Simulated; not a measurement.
The numbers below are computed, except where a source is named.
Valence configurations of the thorium ion Th+ (all share [Rn]). Code: a radial shooting solver on a logarithmic mesh with Libxc functionals. Model: scalar-relativistic Kohn-Sham, PBEsol, spin-polarised, spherical densities, point nucleus; open shells are filled with parallel spins first (spin-orbit coupling, left out, can overturn this in heavy ions). Energies are relative to 6d1 7s2; eigenvalues in eV for spin up.

| valence | E (eV) | moment (Bohr magnetons) | e(5f) | e(6d) | e(7p) | e(7s) |
|---|---|---|---|---|---|---|
| 5f1 7s2 | -0.703 | 1 | -8.500 | - | - | -9.643 |
| 5f0.5 6d0.5 7s2 | -0.555 | 1 | -9.863 | -9.220 | - | -10.003 |
| 6d2 7s1 | -0.369 | 3 | - | -9.260 | - | -10.081 |
| 5f1 6d1 7s1 | -0.328 | 3 | -7.396 | -8.232 | - | -9.481 |
| 6d1.5 7s1.5 | -0.066 | 2 | - | -9.553 | - | -10.241 |
| 6d1 7s2 | 0.000 | 1 | - | -9.807 | - | -10.342 |
| 6d1 7s1.5 7p0.5 | 1.801 | 2 | - | -10.408 | -6.551 | -10.934 |
| 5f1 7s1 7p1 | 2.589 | 3 | -9.722 | - | -6.680 | -10.779 |
| 6d1 7s1 7p1 | 3.353 | 3 | - | -10.945 | -6.958 | -11.432 |
| 6d1 7p2 | 7.820 | 3 | - | -11.726 | -7.537 | - |

NIST lists [Rn] 6d1 7s2 as the ground configuration; this level of theory puts 5f1 7s2 lower, by 0.703 eV. The energies are those of spherical high-spin densities, not of single terms.

Cost: 10 timed runs behind this took 0.38 to 0.42 s of wall time each (median 0.4 s), on one thread (processor not recorded).
